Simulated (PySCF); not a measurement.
Isomers of C4H11ClSi2, one conformer each; single-point electronic energies without zero-point terms and without any empirical dispersion term.

All values: wB97X-D/def2-SVPD (PySCF, non-relativistic), each on one gas-phase PBE0-D3(BJ)/def2-SVP geometry that isn't relaxed in the solvent. The solvent is an IEF-PCM continuum (Bondi radii, 1.10 Å for H, scaled by 1.2). The model holds no explicit solvent molecules, cavitation or dispersion.

```tsv
isomer	relative energy, gas (kJ/mol)	dipole (D)
`C[Si]1(CCl)C[SiH2]C1`	0.0	2.58
`C[Si@H]1C[Si@@H](CCl)C1`	4.8	2.08
`C=CC[SiH2][SiH2]CCl`	142.6	1.63
```

Q: How do the relative energies look in cyclohexane (ε = 2.017)?

A: 
| isomer | relative energy, solvent (kJ/mol) | E(solvent) − E(gas) (kJ/mol) | dipole in solvent (D) |
| --- | --- | --- | --- |
| `C[Si]1(CCl)C[SiH2]C1` | 0.0 | -5.3 | 2.98 |
| `C[Si@H]1C[Si@@H](CCl)C1` | 4.5 | -5.7 | 2.36 |
| `C=CC[SiH2][SiH2]CCl` | 142.9 | -5.0 | 1.88 |

The order is unchanged. Conformers: `[CH3:1][Si:2]1([CH2:3][Cl:4])[CH2:5][SiH2:6][CH2:7]1` with C1–Si2–C3–Cl4 179°; `[CH3:1][Si@H:2]1[CH2:3][Si@@H:4]([CH2:5][Cl:6])[CH2:7]1` with C3–Si4–C5–Cl6 -64°, C1–Si2–C3–Si4 103°, Si2–C3–Si4–C5 -101°, C3–Si4–C7–Si2 -13°, C1–Si2–C7–Si4 -103°; `[CH2:1]=[CH:2][CH2:3][SiH2:4][SiH2:5][CH2:6][Cl:7]` with C1–C2–C3–Si4 115°, C2–C3–Si4–Si5 -55°, C3–Si4–Si5–C6 58°, Si4–Si5–C6–Cl7 48°. `C[Si@H]1C[Si@@H](CCl)C1` gains most from the continuum, while `C[Si]1(CCl)C[SiH2]C1` has the largest gas-phase dipole. The gains span 0.7 kJ/mol, the gas-phase energies 142.6 kJ/mol.

Run times: 6 timed runs behind this (TDDFT wB97X-D/def2-SVPD; inputs of 18 atoms) took 43 s to 1.8 min of wall time each (median 54 s), on one thread of Intel Xeon Platinum 8559C (where recorded). Some hosts were shared with other jobs, which can slow a run.
